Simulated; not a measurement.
Kr4+, 32 electrons, occupied as [Ar] 3d10 4s1 4p2 4d1 (not the ground configuration).

All-electron calculation, non-relativistic Kohn-Sham, exchange-only r2SCAN, spin-polarised, spherical densities, point nucleus; open shells are filled with parallel spins first; meta-GGA in the generalised Kohn-Sham scheme. Program: a radial shooting solver on a logarithmic mesh with Libxc functionals.

Energy parts (eV):
part                   energy
total              -74731.753
kinetic             74731.753
electron-nucleus  -176837.147
Hartree             29884.008
exchange            -2510.366

Orbitals (lengths in bohr, moments of r in powers of bohr; r(max) is where P^2 peaks; r(90%) holds 90 % of the orbital's charge):
orbital  occ.  eigenvalue (eV)  r(90%)     <r^2>       <r^4>   r(max)
1s up       1        -13996.90  0.0756  0.002415  0.00001483  0.02805
1s down     1        -13996.45  0.0756  0.002415  0.00001482  0.02805
2s up       1        -1881.035   0.289   0.04143    0.002956   0.1580
2s down     1        -1880.766   0.289   0.04143    0.002955   0.1580
2p up       3        -1705.081   0.263   0.03200    0.002043   0.1251
2p down     3        -1704.639   0.263   0.03200    0.002042   0.1252
3s up       1        -320.7126   0.800    0.3339      0.1759   0.4757
3s down     1        -320.1175   0.800    0.3334      0.1740   0.4761
3p up       3        -257.2119   0.827    0.3453      0.1998   0.4669
3p down     3        -256.4740   0.824    0.3434      0.1954   0.4674
3d up       5        -144.0232   0.899    0.3729      0.2911   0.4121
3d down     5        -142.9669   0.886    0.3630      0.2670   0.4120
4s up       1         -76.6865    2.09     2.367       8.205    1.308
4s down     0         -65.8015    2.10     2.341       8.272    1.284
4p up       2         -60.5015    2.31     2.848       12.11    1.420
4p down     0         -50.0199    2.38     2.962       13.67    1.408
4d up       1         -35.7555    2.99     4.604       33.27    1.754
5s up       0         -28.3427    4.40     10.84       163.7    2.991
5p up       0         -23.4735    4.95     13.75       262.7    3.361
4f up       0         -17.3533    4.87     11.92       228.9    2.787

The highest occupied level is 4d up at -35.756 eV. The configuration is held as typed, so some empty levels lie below it. The density falls to 0.001 e/bohr^3 at r = 3.34 bohr.

The run behind this took 0.14 s on one thread of Arm Neoverse V2. The host was shared with other jobs.
